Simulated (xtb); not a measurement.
C$_{5}$H$_{7}$ (SMILES [CH-]1CC12CC2), charge -1, singlet, at a GFN2-xTB geometry; GFN2-xTB run with xtb.

This input is right and runs as meant.

The xtb input:
```
$ xtb mol.xyz --gfn 2 --chrg -1 --uhf 0 --json

# file mol.xyz
12

C     -0.01580959     0.12662739     0.05851922
C     -0.09445740     0.80972329     1.36708915
C     -0.02035734    -0.71718537     1.28371884
C      0.75342229    -0.00950193    -1.22011613
C     -0.76468125     0.03212295    -1.22208507
H      0.90969779     1.23461570     1.64734522
H     -0.92247932    -1.29616663     1.51082773
H      0.88562822    -1.31644128     1.47810417
H      1.22867314    -0.95378861    -1.48683724
H      1.28263636     0.84950132    -1.62856106
H     -1.29088796    -0.88511873    -1.48542912
H     -1.24196831     0.91668013    -1.63820589
```

It converges to -14.30772 Eh.

Edit:
```diff
 12
-
```

**Question.** What happens when this is run?

**Answer.** The XYZ file lacks its comment line. The program stops before any SCF cycle: `-1- Error: Atom number missmatch in xyz file`.

Edit:
```diff
-$ xtb mol.xyz --gfn 2 --chrg -1 --uhf 0 --json
+$ xtb mol.xyz --gfn 2 --chrg -1 --uhf 1 --json
```

**Question.** What happens when this is run?

**Answer.** --uhf was given the multiplicity, not the number of unpaired electrons. The program accepts it and gives the same energy as the correct input, -14.30772 Eh, so here the slip does no harm.

Edit:
```diff
 # file mol.xyz
-12
+13
```

**Question.** What happens when this is run?

**Answer.** The first line of the XYZ file counts one atom too many. The program stops before any SCF cycle: `-1- Error: Atom number missmatch in xyz file`.

Edit:
```diff
-$ xtb mol.xyz --gfn 2 --chrg -1 --uhf 0 --json
+$ xtb mol.xyz --gfn 2 --chrg -1 --uhf 0 --iterations 3 --json
```

**Question.** What happens when this is run?

**Answer.** --iterations 3 is too few SCF cycles. The run doesn't converge: `-1- scf: Self consistent charge iterator did not converge`.
